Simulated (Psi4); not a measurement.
C7H8, charge +2, singlet, at a GFN2-xTB geometry of the parent state (a state made from the parent by changing its charge); PBE/STO-3G (Psi4 1.11).

Psi4 was given this input:
```
memory 2 GB

molecule mol {
2 1
C    -2.400861   -0.093333    0.002877
C    -0.903103   -0.032131    0.012584
C    -0.149055   -1.188040    0.173211
C     1.233345   -1.138534    0.161799
C     1.883899    0.071158   -0.011041
C     1.142750    1.228930   -0.172474
C    -0.239818    1.175935   -0.160642
H    -2.831019    0.854668    0.317638
H    -2.761195   -0.881127    0.660799
H    -2.757855   -0.308135   -1.005167
H    -0.651361   -2.135614    0.309675
H     1.804901   -2.046489    0.290024
H     2.963253    0.111465   -0.018222
H     1.643108    2.177214   -0.306473
H    -0.812778    2.084109   -0.286158
}

set {
  basis sto-3g
  reference rks
}

energy('pbe')
print_variables()
```

It wrote (shortened):

```
   => Loading Basis Set <=

    Name: STO-3G
    Role: ORBITAL
    Keyword: BASIS

         ---------------------------------------------------------
                                   SCF
               by Justin Turney, Rob Parrish, Andy Simmonett
                          and Daniel G. A. Smith
                              RKS Reference
         ---------------------------------------------------------

  ==> Geometry <==

    Molecular point group: c1
    Full point group: C1

    Geometry (in Angstrom), charge = 2, multiplicity = 1:

       Center              X                  Y                   Z               Mass
    ------------   -----------------  -----------------  -----------------  -----------------
         C           -2.437535065564    -0.094883954536     0.002468717414    12.000000000000
         C           -0.939777065564    -0.033681954536     0.012175717414    12.000000000000
         C           -0.185729065564    -1.189590954536     0.172802717414    12.000000000000
         C            1.196670934436    -1.140084954536     0.161390717414    12.000000000000
         C            1.847224934436     0.069607045464    -0.011449282586    12.000000000000
         C            1.106075934436     1.227379045464    -0.172882282586    12.000000000000
         C           -0.276492065564     1.174384045464    -0.161050282586    12.000000000000
         H           -2.867693065564     0.853117045464     0.317229717414     1.007825032230
         H           -2.797869065564    -0.882677954536     0.660390717414     1.007825032230
         H           -2.794529065564    -0.309685954536    -1.005575282586     1.007825032230
         H           -0.688035065564    -2.137164954536     0.309266717414     1.007825032230
         H            1.768226934436    -2.048039954536     0.289615717414     1.007825032230
         H            2.926578934436     0.109914045464    -0.018630282586     1.007825032230
         H            1.606433934436     2.175663045464    -0.306881282586     1.007825032230
         H           -0.849452065564     2.082558045464    -0.286566282586     1.007825032230

  Running in c1 symmetry.

  Rotational constants: A =      0.18713  B =      0.08540  C =      0.05928 [cm^-1]
  Rotational constants: A =   5609.87186  B =   2560.16127  C =   1777.23437 [MHz]
  Nuclear repulsion =  270.958028708638551

  Charge       = 2
  Multiplicity = 1
  Electrons    = 48
  Nalpha       = 24
  Nbeta        = 24

  ==> Algorithm <==

  SCF Algorithm Type is DF.
  DIIS enabled.
  MOM disabled.
  Fractional occupation disabled.
  Guess Type is SAD.
  Energy threshold   = 1.00e-06
  Density threshold  = 1.00e-06
  Integral threshold = 1.00e-12

  ==> Primary Basis <==

  Basis Set: STO-3G
    Blend: STO-3G
    Number of shells: 29
    Number of basis functions: 43
    Number of Cartesian functions: 43
    Spherical Harmonics?: true
    Max angular momentum: 1

  ==> DFT Potential <==

   => LibXC <=

    Version 7.1.2
    S. Lehtola, C. Steigemann, M. J. T. Oliveira, and M. A. L. Marques,  SoftwareX 7, 1–5 (2018) (10.1016/j.softx.2017.11.002)

   => Composite Functional: PBE <=

    PBE GGA Exchange-Correlation Functional

    J.P. Perdew et. al., Phys. Rev. Lett., 77(18), 3865-3868, 1996

    Deriv               =              1
    GGA                 =           TRUE
    Meta                =          FALSE

    Exchange Hybrid     =          FALSE
    MP2 Hybrid          =          FALSE

   => Exchange Functionals <=

    1.0000     XC_GGA_X_PBE

   => Correlation Functionals <=

    1.0000     XC_GGA_C_PBE

   => LibXC Density Thresholds  <==

    XC_GGA_C_PBE:  1.00E-12
    XC_GGA_X_PBE:  1.00E-15

   => Molecular Quadrature <=

    Radial Scheme          =       TREUTLER
    Pruning Scheme         =           NONE
    Nuclear Scheme         =       TREUTLER

    Blocking Scheme        =         OCTREE
    BS radius alpha        =              1
    Pruning alpha          =              1
[...]
   @DF-RKS iter  70:  -267.07072937943514    5.83171e-04   2.17248e-03 DIIS/ADIIS
   @DF-RKS iter  71:  -267.07153970633283   -8.10327e-04   2.05634e-03 DIIS/ADIIS
   @DF-RKS iter  72:  -267.07155610389100   -1.63976e-05   2.03746e-03 DIIS/ADIIS
   @DF-RKS iter  73:  -266.98245300441442    8.91031e-02   6.59291e-03 DIIS/ADIIS
   @DF-RKS iter  74:  -266.97710866660805    5.34434e-03   6.82289e-03 DIIS/ADIIS
   @DF-RKS iter  75:  -267.06817994679801   -9.10713e-02   2.58137e-03 DIIS/ADIIS
   @DF-RKS iter  76:  -267.06815509681138    2.48500e-05   2.58450e-03 DIIS/ADIIS
   @DF-RKS iter  77:  -267.06891201587354   -7.56919e-04   2.49199e-03 DIIS/ADIIS
   @DF-RKS iter  78:  -267.06388579766417    5.02622e-03   3.14365e-03 DIIS/ADIIS
   @DF-RKS iter  79:  -266.92652262245701    1.37363e-01   9.21597e-03 DIIS/ADIIS
   @DF-RKS iter  80:  -266.93308612837228   -6.56351e-03   8.91935e-03 DIIS/ADIIS
   @DF-RKS iter  81:  -266.93174526132645    1.34087e-03   8.97974e-03 DIIS/ADIIS
   @DF-RKS iter  82:  -266.93180992805759   -6.46667e-05   8.97068e-03 DIIS/ADIIS
   @DF-RKS iter  83:  -266.93939141901836   -7.58149e-03   8.61398e-03 DIIS/ADIIS
   @DF-RKS iter  84:  -266.95282564812123   -1.34342e-02   8.02053e-03 DIIS/ADIIS
   @DF-RKS iter  85:  -266.95440528703688   -1.57964e-03   7.96426e-03 DIIS/ADIIS
   @DF-RKS iter  86:  -266.98133456541063   -2.69293e-02   6.64383e-03 DIIS/ADIIS
   @DF-RKS iter  87:  -267.06778088805066   -8.64463e-02   2.56841e-03 DIIS/ADIIS
   @DF-RKS iter  88:  -267.06419952470964    3.58136e-03   3.06981e-03 DIIS/ADIIS
   @DF-RKS iter  89:  -267.06174396075266    2.45556e-03   3.30873e-03 DIIS/ADIIS
   @DF-RKS iter  90:  -267.06672274077073   -4.97878e-03   2.75365e-03 DIIS/ADIIS
   @DF-RKS iter  91:  -267.06826794462131   -1.54520e-03   2.51366e-03 DIIS/ADIIS
   @DF-RKS iter  92:  -267.05494553859739    1.33224e-02   3.69783e-03 DIIS/ADIIS
   @DF-RKS iter  93:  -267.06092673768893   -5.98120e-03   3.28218e-03 DIIS/ADIIS
   @DF-RKS iter  94:  -267.06723524340634   -6.30851e-03   2.65499e-03 DIIS/ADIIS
   @DF-RKS iter  95:  -267.04500547153555    2.22298e-02   4.19326e-03 DIIS/ADIIS
   @DF-RKS iter  96:  -267.06573397530622   -2.07285e-02   2.85170e-03 DIIS/ADIIS
   @DF-RKS iter  97:  -266.92803344374636    1.37701e-01   9.14045e-03 DIIS/ADIIS
   @DF-RKS iter  98:  -266.95142471328512   -2.33913e-02   7.99763e-03 DIIS/ADIIS
   @DF-RKS iter  99:  -267.06717900464633   -1.15754e-01   2.77716e-03 DIIS/ADIIS
   @DF-RKS iter 100:  -267.06511087490878    2.06813e-03   2.98363e-03 DIIS/ADIIS

PsiException: Could not converge SCF iterations in 100 iterations.

  Failed to converge.

Traceback (most recent call last):
  File "psi4", line 375, in <module>
  File "<string>", line 36, in <module>
  File "site-packages/psi4/driver/driver.py", line 533, in energy
  File "site-packages/psi4/driver/procrouting/proc.py", line 2760, in run_scf
  File "site-packages/psi4/driver/procrouting/proc.py", line 2047, in scf_helper
  File "site-packages/psi4/driver/procrouting/scf_proc/scf_iterator.py", line 93, in scf_compute_energy
  File "site-packages/psi4/driver/procrouting/scf_proc/scf_iterator.py", line 86, in scf_compute_energy
  File "site-packages/psi4/driver/procrouting/scf_proc/scf_iterator.py", line 609, in scf_iterate

psi4.driver.p4util.exceptions.SCFConvergenceError: Could not converge SCF iterations in 100 iterations.

Printing out the relevant lines from the Psithon --> Python processed input file:
    H    -0.812778    2.084109   -0.286158
    ""","mol")
    core.IO.set_default_namespace("mol")
    core.set_global_option("BASIS", "sto-3g")
    core.set_global_option("REFERENCE", "rks")
--> energy('pbe')
    print_variables()

!-------------------------------------------------------!
!                                                       !
!  Could not converge SCF iterations in 100 iterations. !
!                                                       !
!-------------------------------------------------------!
```

The run did not converge; its last values are not results.
